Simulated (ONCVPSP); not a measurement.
## astatine (At), ONCV: configuration errors across variants

| Quantity | Value |
| --- | --- |
| Element | At (Z = 85) |
| Generator | ONCVPSP 4.0.1 |
| Type | optimised norm-conserving Vanderbilt (ONCV) |
| Functional | PBEsol |
| Relativity | scalar-relativistic |
| Frozen core | [Kr] 4d10 4f14 |
| Valence charge | 25 |
| Reference configuration | 5s2 5p6 5d10 6s2 6p5 |
| Partial waves | 5s+6s: rc 1.45 bohr, ncon 4, nbas 7, qcut 10.8 1/bohr, 2 projectors; 5p+6p: rc 1.70 bohr, ncon 4, nbas 9, qcut 7.1 1/bohr, 2 projectors; 5d: rc 1.45 bohr, ncon 4, nbas 9, qcut 12.7 1/bohr, local |
| Local potential | the d channel |
| Core correction | none |

All-electron excitation energies from the reference (eV): (1) 5s2 5p6 5d10 6s2 6p4 10.520; (2) 5s2 5p6 5d10 6s2 6p3 29.276; (3) 5s2 5p6 5d10 6s2 6p2 56.973; (4) 5s2 5p6 5d9 6s2 6p6 34.706.

4 further variants failed, have other tests or another functional or relativity, and are left out.

Errors AE − PS in meV (a dash: test not solved or not reliable):

```
     change   (1)  (2)  (3)  (4)  bound ghosts  GHOST(+) flags above zero
       base  -4.9  -15  -30  -11          none                       none
p: qcut 8.2  -5.0  -15  -31  -12          none                       none
 p: nproj 3  -4.9  -15  -30  -11          none                       none
```

(1) Give the same row for: d: ncon 5, nbas 10.

Results:

(1) -5.0, -15, -32, -11; bound ghosts: none; GHOST(+) flags above zero: none.

Timing: 4 timed runs behind this took 4.1 to 4.7 s of wall time each, on one thread (processor not recorded).
